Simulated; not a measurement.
Values are calculated unless marked as measured or tabulated.
All-electron atom: Ga III in [Ar] 3d8 4s1 4f2 (not the ground configuration).

Code: a radial shooting solver on a logarithmic mesh with Libxc functionals. Model: Dirac Kohn-Sham, PBE, spin-unpolarised, spherical densities, finite nucleus; open shells fill j = l - 1/2 first; Fermi nuclear charge, rms radius 3.9973 fm.

Energy parts (eV):
| part | energy |
|---|---|
| total | -52773.378 |
| kinetic | 53828.748 |
| electron-nucleus | -125846.555 |
| Hartree | 21246.721 |
| exchange-correlation | -2002.293 |

Orbitals (lengths in bohr, moments of r in powers of bohr; r(90%) holds 90 % of the orbital's charge):
| orbital | occ. | eigenvalue (eV) | r(90%) | small-component weight |
|---|---|---|---|---|
| 1s1/2 | 2 | -10285.24 | 0.0869 | 1.25e-02 |
| 2s1/2 | 2 | -1321.387 | 0.337 | 2.41e-03 |
| 2p1/2 | 2 | -1176.445 | 0.308 | 2.40e-03 |
| 2p3/2 | 4 | -1148.802 | 0.313 | 2.36e-03 |
| 3s1/2 | 2 | -203.4331 | 0.957 | 5.63e-04 |
| 3p1/2 | 2 | -156.2452 | 1.00 | 5.17e-04 |
| 3p3/2 | 4 | -152.4472 | 1.02 | 5.05e-04 |
| 3d3/2 | 4 | -72.7350 | 1.18 | 3.96e-04 |
| 3d5/2 | 4 | -72.1934 | 1.19 | 3.93e-04 |
| 4s1/2 | 1 | -41.5096 | 2.60 | 1.03e-04 |
| 4p1/2 | 0 | -30.7881 | 2.98 | 8.20e-05 |
| 4p3/2 | 0 | -30.3544 | 3.02 | 8.07e-05 |
| 4d3/2 | 0 | -15.9465 | 4.35 | 4.55e-05 |
| 4d5/2 | 0 | -15.9050 | 4.36 | 4.54e-05 |
| 5s1/2 | 0 | -14.8748 | 5.64 | 2.99e-05 |
| 4f5/2 | 2 | -7.4339 | 6.97 | 1.28e-05 |
| 4f7/2 | 0 | -7.4336 | 6.97 | 1.28e-05 |

The highest occupied level is 4f5/2 at -7.434 eV. The configuration is held as typed, so some empty levels lie below it. Summed over all electrons, <r^2> = 63.47 bohr^2, which gives a Langevin (diamagnetic) susceptibility term of -50.3 x 10^-6 cm^3/mol. The density falls to 0.001 e/bohr^3 at r = 5.47 bohr. The electron density at the nucleus is 2.826e+04 e/bohr^3.

The calculation behind this took 0.1 s of wall time on one thread (processor not recorded).
